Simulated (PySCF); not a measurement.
ClTl, triplet, geometry from GFN2-xTB (such geometries of metal compounds can be far from the true shape) (a higher spin typed on purpose: for a closed-shell molecule this is an excited state) (core potentials on Tl).

Input for PySCF:
```python
from pyscf import gto, scf, dft

mol = gto.M(
    atom='''
Tl   -0.00000000   -0.00000000   -0.52953298
Cl    0.00000000    0.00000000    2.52306893
''',
    basis='def2-tzvp',
    ecp={'Tl': 'def2-tzvp'},
    spin=2,
    verbose=4,
)

mf = dft.UKS(mol)
mf.xc = 'blyp'
mf.kernel()
mf.analyze()
```

Give the dipole moment at the level PySCF with BLYP/def2-TZVP.

1.09 D

Estimate the nuclear repulsion energy that BLYP/def2-TZVP returns for this input.

61.8870 Eh

What number of basis functions does BLYP/def2-TZVP give?

87

What is the computed HOMO energy (BLYP/def2-TZVP)?

-2.74 eV

Estimate the total energy that BLYP/def2-TZVP returns for this input.

-632.6406 Eh

What is the computed <S^2> (BLYP/def2-TZVP)?

2.003

These values belong to the state on which the SCF converged, which isn't shown to be the lowest.
